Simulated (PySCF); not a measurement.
# Atomic charges by several schemes

Hf(C5H4NH2)Cl3, C5H6Cl3HfN (singlet state).
Z-matrix (Å and degrees, PBE0-D3(BJ)/def2-SVP geometry), rows numbered from 1:
```
Hf
C   1  2.5171
N   2  1.3684  1  114.37
C   2  1.4229  1   71.73  3   122.04
C   4  1.4242  1   73.36  2  -114.62
C   5  1.4069  1   73.40  4  -115.38
C   2  1.4228  1   71.58  4   116.10
H   3  1.0092  2  118.82  1  -105.26
H   3  1.0093  2  118.76  1   103.10
H   4  1.0886  1  118.64  2   122.88
H   5  1.0891  1  117.72  4   122.05
H   6  1.0893  1  117.68  5   122.63
H   7  1.0886  1  118.50  2  -122.88
Cl  1  2.3599  2  143.23  4   -54.10
Cl  1  2.3658  2   98.10  4   176.64
Cl  1  2.3658  2   95.76  4    70.63
```

Density: PBE0/pcSseg-1 (def2-TZVP on Hf) (PySCF); schemes: Mulliken and ESP-fitted. Isolated species at its PBE0-D3(BJ)/def2-SVP geometry, gas phase. Atoms past krypton carry effective core potentials; spin–orbit coupling is left out.

**Question.** Atoms with like bonding are taken together and averaged. Which atoms carry the highest charge in the Mulliken and ESP-fitted schemes?

**Answer.** All schemes agree: Mulliken Hf1 (+0.897); ESP-fitted Hf1 (+0.633).

**Question.** For which atoms does the sign change between the 2 schemes (beyond +0.03 e in one, beyond −0.03 e in another)?

**Answer.** For none.

**Question.** Do the Mulliken and ESP-fitted schemes agree on where the charge is lowest?

**Answer.** All schemes agree: Mulliken N3 (-0.380); ESP-fitted N3 (-0.926).

**Question.** What partial charge does each atom carry?

**Answer.** In e; atoms taken as equivalent share a row and are averaged (×n: the atom named and its like, n in all):

```json
{"atom": "Hf1", "environment": "hafnium bonded to 5 C and 3 Cl", "Mulliken": "+0.897", "ESP-fitted": "+0.633"}
{"atom": "C2", "environment": "carbon bonded to 2 C, Hf and N", "Mulliken": "+0.075", "ESP-fitted": "+0.308"}
{"atom": "N3", "environment": "nitrogen bonded to C and 2 H", "Mulliken": "-0.380", "ESP-fitted": "-0.926"}
{"atom": "C4/C7", "environment": "carbon bonded to 2 C, Hf and H", "Mulliken": "-0.151", "ESP-fitted": "-0.212"}
{"atom": "C5/C6", "environment": "carbon bonded to 2 C, Hf and H", "Mulliken": "-0.081", "ESP-fitted": "-0.202"}
{"atom": "H8/H9", "environment": "hydrogen on N3", "Mulliken": "+0.202", "ESP-fitted": "+0.429"}
{"atom": "H10/H13", "environment": "hydrogen on C4", "Mulliken": "+0.113", "ESP-fitted": "+0.173"}
{"atom": "H11/H12", "environment": "hydrogen on C5", "Mulliken": "+0.122", "ESP-fitted": "+0.190"}
{"atom": "Cl14/Cl15/Cl16", "environment": "chlorine bonded to Hf", "Mulliken": "-0.334", "ESP-fitted": "-0.257"}
```

Mean size of the charges over all atoms: ESP-fitted 0.316 e, Mulliken 0.231 e. Each set sums to the total charge, 0, to within 0.001 e. The ESP scheme is a least-squares fit of atom-centred charges to the potential on four shells outside the van der Waals surface, with the total charge fixed. The Mulliken scheme counts on each atom the diagonal of the density matrix times the overlap matrix over that atom's basis functions.

Some averages cover members that differ in this geometry: C5/C6, ESP-fitted -0.229 to -0.175; C4/C7, ESP-fitted -0.236 to -0.188 e.

**Question.** Sum the charges by element, for elements with more than one atom.

**Answer.** 
| element | atoms | Mulliken | ESP-fitted |
| --- | --- | --- | --- |
| C | 5 | -0.389 | -0.521 |
| H | 6 | +0.874 | +1.584 |
| Cl | 3 | -1.001 | -0.770 |

**Question.** How many electrons does the Mulliken scheme count on N3?

**Answer.** Z − q = 7 − (-0.380) = 7.380.

The PBE0/pcSseg-1 Hf:def2-TZVP NMR shielding run behind this (16 atoms in its input) took 82 s (wall time) on one thread of Arm Neoverse V1, with a peak memory of 1.4 GiB. The host was shared with other jobs.
